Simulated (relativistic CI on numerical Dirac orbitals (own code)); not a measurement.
# What each ingredient does to the levels of Db24+

Base calculation: Dirac-Coulomb-Breit CI, orbitals from a KLI potential per configuration, a model potential for QED, unscaled Slater integrals.

CI space (outside the closed core [Kr] 4d10 4f14 5s2): 5p⁶5d¹⁰5f6s², 5p⁶5d¹⁰5f²6s, 5p⁶5d¹⁰5f6s6p, 5p⁶5d¹⁰6s²6p, 5p⁶5d¹⁰5f6s6d, 5p⁶5d¹⁰6s²5g, 5p⁶5d¹⁰6s6p², 5p⁶5d⁹5f²6s², 5p⁶5d¹⁰5f²6d, 5p⁶5d¹⁰5f6s6f, 5p⁶5d¹⁰5f²5g, 5p⁶5d¹⁰6s²6d, 5p⁶5d¹⁰5f6p6d, 5p⁶5d¹⁰5f6s5g, 5p⁶5d¹⁰5f6s6g, 5p⁶5d¹⁰5f5g6p, 5p⁶5d⁹5f6s²5g, 5p⁶5d¹⁰6s²7s, 5p⁶5d¹⁰5f6s7s, 5p⁶5d¹⁰6s²6f, 5p⁶5d¹⁰6s6p6f, 5p⁶5d¹⁰6s6d², 5p⁵5d¹⁰5f²6s², 5p⁶5d¹⁰5f³, 5p⁶5d⁹5f⁴, 5p⁶5d¹⁰5f²6p, 5p⁶5d⁹5f³6p, 5p⁶5d¹⁰5f6p², 5p⁶5d¹⁰6p³, 5p⁶5d¹⁰5g6p², 5p⁶5d⁹5f²6p², 5p⁶5d¹⁰6s6p6d, 5p⁶5d¹⁰6p²6d, 5p⁶5d¹⁰6p6d², 5p⁶5d¹⁰6s5g6p, 5p⁶5d¹⁰5g6p6d. Double excitations out of closed p, d and f shells are left out; levels of such configurations are missing from the list, as are those of other unlisted configurations, and high levels can miss mixing partners. Some configurations lack a partner that the ground configuration has and come out too high, among them 5p⁶5d⁹5f6s²5g, 5p⁶5d¹⁰6s²7s, 5p⁶5d¹⁰6s²6f, 5p⁵5d¹⁰5f²6s².

Variants: (1) only the first 3 configurations. Shifts of the energy above 5p⁶5d¹⁰5f6s² ²F°5/2, in cm⁻¹, for the lowest level and the first level of each name with at least 55 % of one term (blank where a level changes its place among those of its configuration and J or its character, or is not in the variant):

| Level | Base | Δ(1) |
| --- | --- | --- |
| 5p⁶5d¹⁰5f6s² ²F°5/2 | 0.0 | 0.0 |
| 5p⁶5d¹⁰5f²6s ⁴H7/2 | 23264.3 | -6806.2 |
| 5p⁶5d¹⁰5f²6s ⁴F3/2 | 38016.8 | -6554.3 |
| 5p⁶5d¹⁰5f6s² ²F°7/2 | 41268.1 | -187.8 |
| 5p⁶5d¹⁰5f²6s ⁴F5/2 | 44373.9 | -6305.3 |
| 5p⁶5d¹⁰5f²6s ⁴H11/2 | 63932.5 | -6715.5 |
| 5p⁶5d¹⁰5f²6s ⁴F7/2 | 69705.8 | -6713.2 |
| 5p⁶5d¹⁰5f²6s ⁴P1/2 | 80775.4 | -5587.0 |
| 5p⁶5d¹⁰5f³ ⁴I°9/2 | 84198.2 |  |
| 5p⁶5d¹⁰5f²6s ⁴H13/2 | 86607.8 | -6651.9 |
| 5p⁶5d¹⁰5f²6s ⁴P3/2 | 97211.4 | -6115.8 |
| 5p⁶5d¹⁰5f³ ⁴I°11/2 | 117604.6 |  |
| 5p⁶5d¹⁰5f²6s ²P1/2 | 117798.2 | -5111.6 |
| 5p⁶5d¹⁰5f²6s ²I13/2 | 119527.7 | -6301.4 |
| 5p⁶5d¹⁰5f²6s ²F7/2 | 124663.5 | -5880.8 |
| 5p⁶5d¹⁰5f³ ⁴I°13/2 | 137396.0 |  |
| 5p⁶5d¹⁰5f³ ⁴F°5/2 | 140675.6 |  |
| 5p⁶5d¹⁰5f²6s ²P3/2 | 148866.5 | -5376.9 |
| 5p⁶5d¹⁰5f³ ⁴G°7/2 | 152171.2 |  |
| 5p⁶5d¹⁰5f³ ²K°13/2 | 165652.5 |  |
| 5p⁶5d¹⁰5f²6s ²S1/2 | 187658.5 | -4800.3 |
| 5p⁶5d¹⁰5f³ ²D°5/2 | 190781.9 |  |

At this charge transitions that keep the count of f electrons are usually good to a few per cent. Terms inside the open d or f shell come out 10 to 20 % too wide with unscaled integrals. Levels that differ in their count of f electrons can be misplaced by several ten thousand cm⁻¹, since the correlation energy of f electrons is missing or only estimated; rates across such gaps can be off by orders of magnitude.

Ionisation energy from one configuration of each of the two ions, the ground ones as tabulated or assumed: base 573.87 eV.

LS names give the leading component of a level, which can be under half, so a name can repeat, a term be missing and a line seem to break the LS rules.

Of two timed runs behind this, the shorter needed 0.46 s of wall time and the longer 8 s, on one thread of Arm Neoverse N1 or Intel Xeon 6975P-C (Granite Rapids). The hosts were shared, so the times are rough.
